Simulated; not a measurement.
Reaction (cleavage of the Si–Si bond): `C[SiH2][SiH2]C=N` + `BN[SiH](C)C` → `BN([SiH2]C)[SiH](C)C` + `N=C[SiH3]`

Program: an electronic-structure code. Geometries: PBE0-D4/def2-TZVP. ΔE: electronic, gas phase. CBS: MP2 limit from def2 TZ/QZ plus the TZ coupled-cluster correction, frozen cores. Functionals use def2-TZVPP. B3LYP here is the variant with VWN-RPA as its local correlation; programs differ in this. Each species was taken in one conformer, which may not be the lowest.

Task: Is it downhill or uphill in electronic energy at CCSD(T)/CBS, and by how much? (Estimate.)

Result: The calculation gave: Downhill: ΔE = -0.45 eV.

Task: What do these levels give: ωB97X-V, PBE, r2SCAN, B3LYP, SCS-MP2/def2-TZVPP, HF/CBS(def2)? (An estimate is asked.)

Result: the program gave: ωB97X-V -0.40, PBE -0.18, r2SCAN -0.34, B3LYP -0.33, SCS-MP2/def2-TZVPP -0.53, HF/CBS(def2) -0.53 eV.

Largest T1 diagnostic among the species: 0.013.

From PBE to PBE0 (25 % exact exchange), in def2-TZVPP and without D4, ΔE moves by −0.07 eV. The D4 term adds −0.09 eV with B3LYP and −0.05 eV with PBE0; it sums over pairs of atoms, weighted by their polarisabilities, and B3LYP, whose exchange is more repulsive, gets the larger term.

Wall-clock times of runs on species here: CCSD(T)/def2-TZVPP single point (4 runs), 20 s to 15 min each. They ran on 2 to 4 threads of various AMD EPYC and Arm Neoverse processors, plus one NVIDIA H100 GPU for one of the runs. Shared hosts and GPUs; development build.
